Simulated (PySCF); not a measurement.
Gas-phase reaction: 2 Ga(CH3)2Cl = 2 GaH2Cl + C4H8 (1-butene)

Energies from PySCF, thermal terms from the rigid-rotor harmonic-oscillator model, ideal gas at 1 bar. † marks an energy on the PBE0/def2-TZVP geometry and frequencies; other levels use their own. All species are closed-shell singlets. Ga: all electrons, no relativistic terms. Ga(CH3)2Cl, GaH2Cl: computed as isolated molecules; such fragments, hydroxides, amides, oligomers or adducts are transient or little studied in the gas.

r2SCAN/def2-TZVP† gives ΔH°(298 K) = 243 kJ.

What do PBE0/def2-SVP†, PBE/def2-TZVP†, PBE0/def2-TZVP give?

PBE0/def2-SVP†: 229 kJ; PBE/def2-TZVP†: 233 kJ; PBE0/def2-TZVP: 239 kJ. For scale, ΔH°(298 K) is 243 kJ at this level, 233 kJ at ωB97M-V/def2-TZVP†, and runs from 182 to 265 kJ over the 18 levels computed.
